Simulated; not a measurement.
`C[N]=[V]([NH2])([NH2])[NH2]`. Total charge 0; spin multiplicity 1.

```csv
atom,x (Å),y (Å),z (Å)
C1,0.576,-1.299,1.968
N2,0.241,-0.543,0.823
V3,-0.142,0.320,-0.485
N4,0.755,1.937,-0.391
N5,-1.974,0.585,-0.485
N6,0.383,-0.636,-1.981
H7,-0.322,-1.722,2.435
H8,1.245,-2.129,1.708
H9,1.084,-0.676,2.714
H10,1.527,2.147,0.222
H11,0.307,2.789,-0.698
H12,-2.495,0.559,-1.351
H13,-2.590,0.440,0.299
H14,0.774,-0.159,-2.781
H15,0.631,-1.612,-1.998
```

Q: List the harmonic frequencies (cm⁻¹, unscaled) at PBE0-D4/def2-TZVP. (Best estimate.)

A: The calculation gave: 65, 94, 94, 175, 175, 205, 243, 243, 369, 383, 383, 428, 463, 463, 597, 606, 607, 654, 757, 757, 763, 1088, 1088, 1385, 1438, 1464, 1464, 1532, 1532, 1536, 3000, 3066, 3067, 3568, 3568, 3571, 3676, 3677, 3677.

Q: Is this a minimum?

A: Yes, all 39 modes are real.

Q: Give the ideal-gas thermochemistry at 298.15 K and 1 bar (rigid rotor, harmonic oscillator; point group C3, symmetry number 3).

A: Zero-point energy 310.6 kJ/mol; H(298) − E = 341.0 kJ/mol; entropy 402.3 J/(mol·K), of which translation 169.4, rotation 107.3, vibration 125.6; G(298) − E = 221.0 kJ/mol. Modes under 100 cm⁻¹ are hindered rotations or soft bends, so the harmonic entropy is rough.

Q: Rotational constants (cm⁻¹)?

A: 0.1012, 0.06202, 0.06202.

Wall-clock times of runs on this molecule (15 atoms): PBE0-D4/def2-TZVP relaxation, 26 s; PBE0-D4/def2-TZVP vibrational analysis, 2.3 min. They ran on one NVIDIA H100 GPU, with 4 threads of AMD EPYC 7R13. The hosts and some GPUs were shared with other jobs. The program was a development build.
